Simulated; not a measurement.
Values are calculated unless marked as measured or tabulated.
Q: Coulomb parameter of the 4d shell of the rhodium ion Rh3+ in the model configuration [Kr] 4d4 5p2, as a second difference U = [E(n + 0.5) + E(n - 0.5) - 2 E(n)] / (0.5)^2 with all orbitals relaxed. "Bare": the charge of the atom changes with n. "Screened": the 5p shell takes up the change at fixed total charge, which measures U(4d,4d) + U(5p,5p) - 2 U(4d,5p). Level of theory: scalar-relativistic Kohn-Sham, PBE, spin-unpolarised, spherical densities, point nucleus (a radial shooting solver on a logarithmic mesh with Libxc functionals). Estimate both.

A: U(bare) = 14.958 eV, U(screened by 5p) = 3.163 eV, against the Slater integral F0(4d,4d) = 19.129 eV with frozen orbitals.

Cost: 5 timed runs behind this took 0.11 to 0.12 s of wall time each (median 0.12 s), on one thread (processor not recorded).
